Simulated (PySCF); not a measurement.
H$_{3}$Si, charge +1, singlet, at a GFN2-xTB geometry (a state made from the parent by changing its charge); PySCF with PBE0/STO-3G.

PySCF was given this input:
```python
from pyscf import gto, scf, dft

mol = gto.M(
    atom='''
Si   -0.00000000    0.00000000    0.00000000
H    -0.62465416    1.32501273   -0.00175115
H     1.45896702   -0.12200863   -0.04882359
H    -0.83431286   -1.20300410    0.05057475
''',
    basis='sto-3g',
    charge=1,
    verbose=4,
)

mf = dft.RKS(mol)
mf.xc = 'pbe0'
mf.grids.prune = None
mf.kernel()
mf.analyze()
```

### Question
Write the output that PySCF gives for this input, abridged.

### Answer

```
PySCF version 2.14.0

[INPUT] verbose = 4
[INPUT] num. atoms = 4
[INPUT] num. electrons = 16
[INPUT] charge = 1
[INPUT] spin (= nelec alpha-beta = 2S) = 0
[INPUT] symmetry False subgroup None
[INPUT] Mole.unit = angstrom
[INPUT] Symbol           X                Y                Z      unit          X                Y                Z       unit  Magmom
[INPUT]  1 Si     0.000000000000   0.000000000000   0.000000000000 AA    0.000000000000   0.000000000000   0.000000000000 Bohr   0.0
[INPUT]  2 H     -0.624654160000   1.325012730000  -0.001751150000 AA   -1.180425284970   2.503911171262  -0.003309193903 Bohr   0.0
[INPUT]  3 H      1.458967020000  -0.122008630000  -0.048823590000 AA    2.757048092573  -0.230562895533  -0.092263213518 Bohr   0.0
[INPUT]  4 H     -0.834312860000  -1.203004100000   0.050574750000 AA   -1.576622807603  -2.273348275729   0.095572426318 Bohr   0.0

nuclear repulsion = 15.7979534366331
number of shells = 8
number of NR pGTOs = 36
number of NR cGTOs = 12
basis = sto-3g
ecp = {}

******** <class 'pyscf.dft.rks.RKS'> ********
method = RKS
initial guess = minao
damping factor = 0
level_shift factor = 0
DIIS = <class 'pyscf.scf.diis.CDIIS'>
diis_start_cycle = 1
diis_space = 8
diis_damp = 0
SCF conv_tol = 1e-09
SCF conv_tol_grad = None
SCF max_cycles = 50
direct_scf = True
direct_scf_tol = 1e-13
XC library pyscf.dft.libxc version 7.1.2
    S. Lehtola, C. Steigemann, M. J. T. Oliveira, and M. A. L. Marques,  SoftwareX 7, 1–5 (2018)
XC functionals = pbe0
    C. Adamo and V. Barone,  J. Chem. Phys. 110, 6158 (1999)
    M. Ernzerhof and G. E. Scuseria,  J. Chem. Phys. 110, 5029 (1999)
radial grids:
    Treutler-Ahlrichs [JCP 102, 346 (1995); DOI:10.1063/1.469408] (M4) radial grids

becke partition: Becke, JCP 88, 2547 (1988); DOI:10.1063/1.454033
pruning grids: None
grids dens level: 3
symmetrized grids: False
atomic radii adjust function: <function treutler_atomic_radii_adjust>
small_rho_cutoff = 0
Set gradient conv threshold to 3.16228e-05
Initial guess from minao.
tot grids = 80024
init E= -287.352723182959
  HOMO = -0.352695218035884  LUMO = -0.0408297293697117  gap/eV = 8.48629
cycle= 1 E= -287.481655759575  delta_E= -0.129  |g|= 0.23  |ddm|= 1.96
  HOMO = -0.64546118075948  LUMO = -0.35708230408623  gap/eV = 7.84719
cycle= 2 E= -287.498709276899  delta_E= -0.0171  |g|= 0.11  |ddm|= 0.604
  HOMO = -0.635177948891133  LUMO = -0.316907610193884  gap/eV = 8.66058
cycle= 3 E= -287.503609201789  delta_E= -0.0049  |g|= 0.000801  |ddm|= 0.196
  HOMO = -0.635545594837406  LUMO = -0.316926336712145  gap/eV = 8.67007
cycle= 4 E= -287.503609645472  delta_E= -4.44e-07  |g|= 7.66e-05  |ddm|= 0.00249
  HOMO = -0.635518288526537  LUMO = -0.316934226457491  gap/eV = 8.66911
cycle= 5 E= -287.503609648335  delta_E= -2.86e-09  |g|= 1.14e-06  |ddm|= 0.00015
  HOMO = -0.635515707340059  LUMO = -0.316932145389765  gap/eV = 8.66910
cycle= 6 E= -287.503609648336  delta_E= -5.68e-13  |g|= 1.72e-08  |ddm|= 1.92e-06
  HOMO = -0.635515732833647  LUMO = -0.316932156196525  gap/eV = 8.66910
Extra cycle  E= -287.503609648335  delta_E= 2.27e-13  |g|= 5.29e-09  |ddm|= 4.46e-08
converged SCF energy = -287.503609648335
**** SCF Summaries ****
Total Energy =                        -287.503609648335384
Nuclear Repulsion Energy =              15.797953436633108
One-electron Energy =                 -424.983793121879785
Two-electron Energy =                  121.682230036911250
Two-electron Coulomb Energy =          143.206046784445817
DFT Exchange-Correlation Energy =      -21.523816747534561
HOMO-LUMO gap [eV] =                     8.669100683504956
**** MO energy ****
MO #1   energy= -65.9133157226786  occ= 2
MO #2   energy= -5.55323661117867  occ= 2
MO #3   energy= -3.83563805431015  occ= 2
MO #4   energy= -3.82615121375977  occ= 2
MO #5   energy= -3.82615115577714  occ= 2
MO #6   energy= -0.826255830870804 occ= 2
MO #7   energy= -0.635515795302191 occ= 2
MO #8   energy= -0.635515732833647 occ= 2
MO #9   energy= -0.316932156196525 occ= 0
MO #10  energy= -0.0921466225081045 occ= 0
MO #11  energy= 0.0686837964040248 occ= 0
MO #12  energy= 0.0686838465946661 occ= 0
 ** Mulliken pop on meta-lowdin orthogonal AOs  **
 ** Mulliken pop  **
pop of  0 Si 1s           2.00000
pop of  0 Si 2s           1.99962
pop of  0 Si 3s           1.27324
pop of  0 Si 2px          1.99828
pop of  0 Si 2py          1.99828
pop of  0 Si 2pz          1.99909
pop of  0 Si 3px          0.89745
pop of  0 Si 3py          0.89826
pop of  0 Si 3pz          0.00229
pop of  1 H 1s            0.97784
pop of  2 H 1s            0.97784
pop of  3 H 1s            0.97784
 ** Mulliken atomic charges  **
charge of    0Si =      0.93351
charge of    1H =      0.02216
charge of    2H =      0.02216
charge of    3H =      0.02216

WARN: System has nonzero charge 1; the dipole moment is origin-dependent.
Location of origin: [0. 0. 0.]

Dipole moment(X, Y, Z, Debye): -0.00000,  0.00000, -0.00000
```
